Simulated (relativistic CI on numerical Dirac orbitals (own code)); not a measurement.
## Hs⁵¹⁺: computed level list

These numbers are calculated, not measured: Dirac-Coulomb-Breit CI, orbitals from a KLI potential per configuration, QED by a radiative potential, unscaled Slater integrals (own radial code, finite nucleus).

Configurations in the expansion (outside the closed core [Ar] 3d10): 4s²4p⁶4d¹⁰4f¹¹, 4s²4p⁶4d⁹4f¹², 4s²4p⁶4d¹⁰4f¹⁰5s, 4s²4p⁶4d⁸4f¹³, 4s²4p⁶4d¹⁰4f⁹5s², 4s²4p⁵4d¹⁰4f¹², 4s²4p⁶4d¹⁰4f¹⁰5p, 4s²4p⁶4d¹⁰4f¹⁰5d, 4s²4p⁴4d¹⁰4f¹³, 4s4p⁶4d¹⁰4f¹², 4s²4p⁵4d⁹4f¹³, 4p⁶4d¹⁰4f¹³, 4s4p⁶4d⁹4f¹³, 4s4p⁵4d¹⁰4f¹³, 4s4p⁶4d¹⁰4f¹¹5s, 4p⁶4d¹⁰4f¹²5s. Levels of other configurations are missing.

```csv
No.,Configuration,Term,J,E (eV),%,Landé g,Lifetime (s)
41,4s²4p⁶4d¹⁰4f¹¹,²F°,5/2,114.047,58,0.872,9.59e-07
42,4f¹⁰(5I)5s,⁶I,17/2,428.858,52,1.216,9.72e-07
43,4f¹⁰(5I)5s,⁴I,15/2,432.032,38,1.112,3.76e-07
44,4f¹⁰(3G)5s,⁴G,11/2,437.647,48,1.243,2.84e-07
45,4f¹⁰(1D)5s,²D,5/2,439.464,27,1.348,1.29e-07
46,4f¹⁰(3G)5s,²G,9/2,439.666,32,1.078,1.09e-07
47,4f¹⁰(1D)5s,²D,3/2,440.410,36,0.984,1.99e-07
48,4f¹⁰(3H)5s,⁴H,13/2,443.127,47,1.229,2.15e-07
49,4f¹⁰(3H)5s,²H,11/2,445.493,32,1.090,9.57e-08
50,4f¹⁰(3F)5s,⁴F,9/2,445.510,52,1.277,9.98e-08
51,4f¹⁰(3F)5s,⁴F,9/2,446.620,38,1.232,1.62e-07
52,4f¹⁰(3F)5s,²F,7/2,447.287,32,1.067,1.17e-07
53,4f¹⁰(3F)5s,²F,7/2,447.982,28,1.031,7.70e-08
54,4f¹⁰(1D)5s,²D,5/2,453.500,30,1.346,4.04e-08
55,4f¹⁰(1D)5s,²D,3/2,454.386,36,0.957,3.12e-08
56,4f¹⁰(5I)5s,⁶I,15/2,459.372,65,1.183,2.94e-07
57,4f¹⁰(5I)5s,⁴I,13/2,461.365,39,1.072,5.92e-07
58,4f¹⁰(5I)5s,⁶I,17/2,463.505,37,1.146,3.63e-08
59,4f¹⁰(5I)5s,⁴I,15/2,465.572,37,1.041,1.00e-07
60,4f¹⁰(3P)5s,⁴P,1/2,466.042,40,2.144,1.67e-08
61,4f¹⁰(5F)5s,⁶F,11/2,467.074,43,1.236,1.39e-08
62,4f¹⁰(5G)5s,⁶G,13/2,467.865,38,1.243,2.34e-08
63,4f¹⁰(5F)5s,⁶F,9/2,468.079,28,1.163,2.62e-07
64,4f¹⁰(5F)5s,⁶F,7/2,468.216,28,1.103,1.40e-07
65,4f¹⁰(3L)5s,⁴L,19/2,468.444,79,1.129,1.98e-06
66,4f¹⁰(5F)5s,⁴F,9/2,468.935,29,1.051,1.77e-07
67,4f¹⁰(5S)5s,⁶S,5/2,469.254,32,1.452,7.61e-08
68,4f¹⁰(3D)5s,⁴D,1/2,469.344,54,0.075,1.02e-07
69,4d⁹4f¹²(3H),⁴K,17/2,469.888,96,1.162,5.35e-12
70,4f¹⁰(5F)5s,⁴F,7/2,469.889,35,1.170,1.13e-07
```

Energies count from the lowest computed level; ° marks odd parity; lifetimes are radiative, by E1, M1, E2, M2, E3 decay to levels of this space only. Percentages are summed over parent terms; the parents shown are those of the largest component, closed shells are left out there.

The mean weight of the leading LS term, summed over parents, in these 30 levels is 42 %, and that of the leading jj configuration (from the same eigenvectors) 96 %, so jj coupling describes them better and the LS labels are nominal.

At this charge energies of transitions that change n are usually good to better than 1 %, and those within a shell (Δn = 0) to a few per cent.

LS names give the leading component of a level, which can be under half, so a name can repeat, a term be missing and a line seem to break the LS rules.

The run behind this needed 2.1 s of wall time on one thread (processor not recorded).
